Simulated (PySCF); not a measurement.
# Computed properties of AgF, SMILES [F][Ag], multiplicity 1

AgF, SMILES [Ag][F], multiplicity 1. Geometry optimised at B3LYP-D3(BJ)/def2-TZVPD. The multiplicity is an assumed one; other spin states were not compared. The def2 effective core potentials stand for the cores of Ag; spin–orbit coupling is left out. Other conformers were not sampled. All values are computed for the isolated molecule unless a solvent is named; none is compared with measurement here.

**Structure.** The optimised structure has C∞v symmetry. All 1 harmonic modes at B3LYP-D3(BJ)/def2-TZVPD (PySCF) are real, so it is a minimum.

**Vibrations.** The strongest infrared lines (harmonic, unscaled, degenerate partners summed) lie at 486 cm⁻¹ (48 km/mol, F 85 %, Ag 15 %). The softest mode is at 486 cm⁻¹ and the zero-point energy is 0.7 kcal/mol.

**Electronic structure.** B3LYP/def2-TZVPD (PySCF) places the frontier levels at -7.93 and -3.73 eV, a gap of 4.20 eV, and gives a dipole moment of 5.80 D and a mean polarisability of 24.8 bohr³. PBE/def2-TZVPD (PySCF) at the same geometry gives -6.60 and -4.25 eV, so its gap is 1.85 eV narrower. An orbital gap is neither the optical nor the fundamental gap.

**Excitations.** TDA-CAM-B3LYP/def2-TZVPD (PySCF) has S1 at 3.52 eV (352 nm, f = 0.026, weak); the most intense of the 10 singlets computed lies at 6.88 eV (f = 0.21). Strengths of degenerate partners are summed. T1 (TDA) is at 2.58 eV, 0.94 eV under S1. TDA-PBE/def2-TZVPD (PySCF) puts S1 at 2.54 eV. With TDA-CAM-B3LYP no vertical singlet excitation falls in the visible range or below it (under 3.1 eV); with TDA-PBE S1 does.
